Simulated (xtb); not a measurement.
C$_{6}$H$_{13}$, charge +1, singlet, from a rough starting geometry (a state made from the parent by changing its charge); GFN2-xTB run with xtb.

The xtb input:
```
$ xtb mol.xyz --gfn 2 --chrg 1 --opt vtight --json

# file mol.xyz
19

C     -2.73581458    -0.05003983     0.20361607
C     -1.72279704     0.41786601    -0.68690022
C     -0.41736256    -0.22720522    -0.86651022
C      0.31363889     0.78156253     0.20947390
C      1.79548135     0.44611039     0.16478096
C      2.24476581    -0.93717033     0.49346491
H     -2.37035150    -0.82472314     0.90806816
H     -3.47286210    -0.46503749    -0.36017228
H     -3.19177854     0.79978397     0.75952197
H     -1.92276196     1.26873497    -1.30504443
H      0.05061190    -0.01032741    -1.84402608
H     -0.32359282    -1.17904681    -0.54883697
H     -0.09937230     0.48241570     1.15806753
H      0.10009450     1.77867541     0.06193516
H      2.20312792     0.73690425    -0.83959934
H      2.24498741     1.09815638     0.87488519
H      1.84782935    -1.71528975    -0.28864220
H      1.78372293    -1.22802104     1.50979890
H      3.33498535    -1.03926084     0.55439018
```

It wrote (shortened):

```
   ID    Z sym.   atoms
    1    6 C      1-6
    2    1 H      7-19

           -------------------------------------------------
          |                Calculation Setup                |
           -------------------------------------------------

           -------------------------------------------------
          |                 G F N 2 - x T B                 |
           -------------------------------------------------

          ...................................................
          :                      SETUP                      :
          :.................................................:
          :  # basis functions                  37          :
          :  # atomic orbitals                  37          :
          :  # shells                           25          :
          :  # electrons                        36          :
          :  max. iterations                   250          :
          :  Hamiltonian                  GFN2-xTB          :
          :  restarted?                      false          :
          :  GBSA solvation                  false          :
          :  PC potential                    false          :
          :  electronic temp.          300.0000000     K    :
          :  accuracy                    1.0000000          :
          :  -> integral cutoff          0.2500000E+02      :
          :  -> integral neglect         0.1000000E-07      :
          :  -> SCF convergence          0.1000000E-05 Eh   :
          :  -> wf. convergence          0.1000000E-03 e    :
          :  Broyden damping             0.4000000          :
          :  net charge                          1          :
          :  unpaired electrons                  0          :
          ...................................................

 iter      E             dE          RMSdq      gap      omega  full diag
   1    -19.1877204 -0.191877E+02  0.369E+00    3.96       0.0  T
   2    -19.2527359 -0.650154E-01  0.198E+00    1.33       1.0  T
   3    -19.2657371 -0.130012E-01  0.159E+00    2.47       1.0  T
   4    -19.2867323 -0.209952E-01  0.329E-01    1.48       1.0  T
   5    -19.2876341 -0.901816E-03  0.966E-02    1.59       1.0  T
   6    -19.2876832 -0.490459E-04  0.492E-02    1.57       1.0  T
   7    -19.2876855 -0.236961E-05  0.599E-03    1.58       3.8  T
   8    -19.2876857 -0.206756E-06  0.215E-03    1.58      10.7  T
   9    -19.2876858 -0.314570E-07  0.586E-04    1.58      39.1  T
[...]
 * total energy  :   -18.9910022 Eh     change       -0.1014483E-05 Eh
 * total energy  :   -18.9910031 Eh     change       -0.9509095E-06 Eh
 * total energy  :   -18.9910038 Eh     change       -0.6512219E-06 Eh
 * total energy  :   -18.9910043 Eh     change       -0.5194816E-06 Eh
 * total energy  :   -18.9910049 Eh     change       -0.6010569E-06 Eh
 * total energy  :   -18.9910057 Eh     change       -0.7967793E-06 Eh
 * total energy  :   -18.9910065 Eh     change       -0.8421141E-06 Eh
 * total energy  :   -18.9910072 Eh     change       -0.6753277E-06 Eh
 * total energy  :   -18.9910077 Eh     change       -0.4917073E-06 Eh
 * total energy  :   -18.9910080 Eh     change       -0.3176171E-06 Eh
 * total energy  :   -18.9910082 Eh     change       -0.1704878E-06 Eh
 * total energy  :   -18.9910083 Eh     change       -0.7616155E-07 Eh
   *** GEOMETRY OPTIMIZATION CONVERGED AFTER 58 ITERATIONS ***
         :: total energy             -18.991008278830 Eh    ::
[...]
 ---------------------------------------------------------------------------
     1   6 C    3.975 --     2 C    1.136     7 H    0.964     9 H    0.954
                             8 H    0.873
     2   6 C    3.841 --     3 C    1.156     1 C    1.136    10 H    0.955
                             4 C    0.324    14 H    0.113
     3   6 C    3.957 --     2 C    1.156    12 H    0.963    11 H    0.956
                             4 C    0.815
     4   6 C    3.942 --     5 C    0.966    13 H    0.946    14 H    0.826
                             3 C    0.815     2 C    0.324
     5   6 C    3.974 --     6 C    1.014    15 H    0.970     4 C    0.966
                            16 H    0.963
     6   6 C    3.983 --     5 C    1.014    18 H    0.984    17 H    0.983
                            19 H    0.971
     7   1 H    0.988 --     1 C    0.964
     8   1 H    0.973 --     1 C    0.873
     9   1 H    0.987 --     1 C    0.954
    10   1 H    0.985 --     2 C    0.955
    11   1 H    0.986 --     3 C    0.956
    12   1 H    0.987 --     3 C    0.963
    13   1 H    0.987 --     4 C    0.946
    14   1 H    0.981 --     4 C    0.826     2 C    0.113
    15   1 H    0.995 --     5 C    0.970
    16   1 H    0.993 --     5 C    0.963
    17   1 H    0.996 --     6 C    0.983
    18   1 H    0.996 --     6 C    0.984
    19   1 H    0.992 --     6 C    0.971
 ---------------------------------------------------------------------------

Topologies differ in total number of bonds
Writing topology from bond orders to xtbtopo.mol

molecular dipole:
                 x           y           z       tot (Debye)
 q only:       -1.373       0.339      -0.194
   full:       -1.491       0.491      -0.193       4.021
molecular quadrupole (traceless):
                xx          xy          yy          xz          yz          zz
 q only:       11.409      -2.174      -5.363       1.844       0.046      -6.046
  q+dip:        9.444      -2.028      -4.389       1.182      -0.972      -5.054
   full:       10.035      -1.976      -4.811       1.874      -0.372      -5.224

optimized geometry written to: xtbopt.xyz

           -------------------------------------------------
          | TOTAL ENERGY              -18.991008278830 Eh   |
          | GRADIENT NORM               0.000027695405 Eh/α |
          | HOMO-LUMO GAP               2.851898805343 eV   |
           -------------------------------------------------

normal termination of xtb
```
